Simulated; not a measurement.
Species: Md III. Configuration: [Rn] 5f13 (the NIST ground configuration).

Method: scalar-relativistic Kohn-Sham, PBE, spin-polarised, spherical densities, point nucleus; open shells are filled with parallel spins first (spin-orbit coupling, left out, can overturn this in heavy ions); computed with a radial shooting solver on a logarithmic mesh with Libxc functionals.

Energy parts (eV):
part                       energy
total                  -970175.47
kinetic                1199831.13
electron-nucleus      -2509371.53
Hartree                 354635.73
exchange-correlation    -15270.79

Orbitals (lengths in bohr, moments of r in powers of bohr; r(max) is where P^2 peaks):
orbital  occ.  eigenvalue (eV)      <r^2>    r(max)       <r^4>
1s up       1        -146707.7  0.0001975  0.006740   1.158e-07
1s down     1        -146707.7  0.0001975  0.006740   1.158e-07
2s up       1        -28475.20   0.002916   0.04142  0.00001511
2s down     1        -28475.20   0.002916   0.04142  0.00001511
2p up       3        -22709.31   0.002774   0.03660  0.00001547
2p down     3        -22709.30   0.002774   0.03660  0.00001547
3s up       1        -7404.900    0.01875    0.1182   0.0005323
3s down     1        -7404.754    0.01875    0.1182   0.0005323
3p up       3        -5840.183    0.02106    0.1237   0.0006938
3p down     3        -5840.025    0.02106    0.1237   0.0006938
3d up       5        -4690.409    0.01770    0.1016   0.0005441
3d down     5        -4690.283    0.01770    0.1016   0.0005441
4s up       1        -1993.953    0.08491    0.2622     0.01028
4s down     1        -1993.860    0.08491    0.2622     0.01028
4p up       3        -1485.830     0.1023    0.2855     0.01517
4p down     3        -1485.754     0.1023    0.2855     0.01517
4d up       5        -1047.653     0.1106    0.2879     0.01860
4d down     5        -1047.567     0.1105    0.2879     0.01859
4f up       7        -607.3826     0.1041    0.2458     0.01867
4f down     7        -607.2433     0.1041    0.2458     0.01866
5s up       1        -470.3783     0.3447    0.5324      0.1656
5s down     1        -469.9518     0.3445    0.5323      0.1654
5p up       3        -307.3221     0.4486    0.5983      0.2859
5p down     3        -306.7799     0.4483    0.5982      0.2856
5d up       5        -156.7115     0.6046    0.6662      0.5495
5d down     5        -156.0929     0.6044    0.6659      0.5494
5f up       7         -20.6019      1.426    0.8042       4.587
5f down     6         -20.0236      1.444    0.8042       4.765
6s up       1         -77.3038      1.680     1.116       4.084
6s down     1         -76.7850      1.685     1.117       4.112
6p up       3         -40.3739      2.785     1.372       11.81
6p down     3         -40.0218      2.801     1.374       11.97

The highest occupied level is 5f down at -20.024 eV. Spin moment in Bohr magnetons: 1. Summed over all electrons, <r^2> = 51.90 bohr^2, which gives a Langevin (diamagnetic) susceptibility term of -41.1 x 10^-6 cm^3/mol.

The calculation behind this took 0.42 s on one thread (processor not recorded).
